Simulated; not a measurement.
Geometry (Å), basis def2-TZVPD:
```xyz
4

F      1.72716    -0.68083     0.03697
S      0.19289     0.32407     0.04439
F     -1.42173     1.19396     0.03333
F     -0.64834    -1.08924    -0.14922
```

Output of a run of the program:

```
WARN dft: RAYON_NUM_THREADS=1 ignored (pool sized by the plan → 1); use --threads N
Functional definition: r2SCAN0
integrals: 0.08 GiB planned
906 factors; their error is unknown
mean field: 0.68 GiB planned
mean field evaluation 1: about -18983.8143 eV, gradient 2.7e1 eV
mean field evaluation 2: about -18983.2588 eV, gradient 3.5e1 eV
mean field evaluation 4: about -18985.2643 eV, gradient 9.1e-1 eV
mean field evaluation 8: about -18985.3167 eV, gradient 1.7e-1 eV
mean field evaluation 16: about -18985.3167 eV, gradient 3.0e-5 eV
mean field -18985.31672202 eV, -697.6975208242 hartree, gradient 4.9e-6 eV, S^2 0.000000; 0 other end points of the search recorded, 0 dependent functions left out
the calculation of the forces begins
reference -18985.31673967 eV, -697.6975214730 hartree; 22, 22 occupied and 144, 144 virtual orbitals, 906 factors
Total energy: -18985.31673967 eV, -697.6975214730 hartree
Atom 0 at     1.727157    -0.680832     0.036967 Å, force    -0.551526     0.247875    -0.008738 eV/Å
Atom 1 at     0.192891     0.324066     0.044394 Å, force    -0.383516    -0.644325    -0.088267 eV/Å
Atom 2 at    -1.421735     1.193955     0.033327 Å, force     0.480776    -0.366738    -0.007545 eV/Å
Atom 3 at    -0.648339    -1.089239    -0.149217 Å, force     0.454266     0.763188     0.104551 eV/Å
Dipole moment:    -0.016061    -0.026982    -0.003696 e Å
```

Write an input that produces this run.

Several could match; the one computed here: 
Input:
```yaml
crystal:
  periodic: [false, false, false]
  atoms:
    - {symbol: F, position_ang: [1.72715667, -0.68083241, 0.03696662]}
    - {symbol: S, position_ang: [0.19289089, 0.32406552, 0.04439435]}
    - {symbol: F, position_ang: [-1.42173473, 1.19395524, 0.03332705]}
    - {symbol: F, position_ang: [-0.64833907, -1.08923931, -0.14921696]}
basis:
  gaussian:
    orbitals: def2-TZVPD
hamiltonian:
  xc: {name: r2SCAN0}
total_charge: -1
output: {forces: true}
```
